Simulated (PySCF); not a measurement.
Molecule: `N[SiH2]NCC(F)F`, C$_{2}$H$_{8}$F$_{2}$N$_{2}$Si.

Bonds (- single, = double, # triple, : aromatic): N1-Si2, Si2-N3, N3-C4, C4-C5, C5-F6, C5-F7. N1 carries H8, H9; Si2 carries H10, H11; N3 carries H12; C4 carries H13, H14; C5 carries H15.

Frames of a GFN2-xTB Langevin trajectory at 300 K; GIAO PBE0/pcSseg-1 shieldings in PySCF 2.14.0 with density-fitted response routines, gas phase, non-relativistic; equivalent atoms averaged within each frame.

Chemical shifts δ = σref − σ; ¹⁵N (267.73 ppm) against NH3; TMS for ²⁹Si (349.16 ppm) and ¹³C (186.93 ppm) and ¹H (31.72 ppm); CFCl3 for ¹⁹F (170.95 ppm), all at this level. The references are static minima.

Q: How do the shifts (ppm) fluctuate along the trajectory?

A: 
```csv
time (fs),N3,N1,Si2,C5,C4,F6/F7,H15,H10/H11,H13/H14,H12
optimised geometry,26.2,12.8,-30.1,126.1,50.5,-139.6,5.85,5.09,3.22,0.17
250,29.6,4.3,-32.4,126.7,60.1,-139.6,5.71,5.20,3.75,1.30
425,32.0,24.1,-26.7,133.5,55.9,-123.1,5.98,4.95,3.32,1.10
625,16.9,12.7,-35.9,128.6,50.6,-125.5,5.46,6.27,3.63,-0.25
800,16.6,-5.2,-28.8,129.6,44.3,-123.6,5.85,5.35,3.29,-1.07
1000,43.3,11.2,-26.4,128.2,63.6,-135.3,6.79,5.27,4.52,1.10
mean of frames,27.7,9.4,-30.0,129.3,54.9,-129.4,5.96,5.41,3.70,0.44
standard deviation,11.2,10.8,4.0,2.6,7.6,7.6,0.51,0.50,0.50,1.04
```

5 frames give an uncertainty of the mean of about the standard deviation over 2.2 at best, since frames this close in time may not be independent; classical motion lacks zero-point vibration, and the reference would need the same averaging.

Timing: 6 timed runs behind this (PBE0/pcSseg-1 NMR shielding; inputs of 15 atoms) needed 18 to 47 s of wall time each (median 43 s), on one thread of Intel Xeon 6975P-C or Intel Xeon at 2.7 GHz. The hosts were shared, so the times are rough.
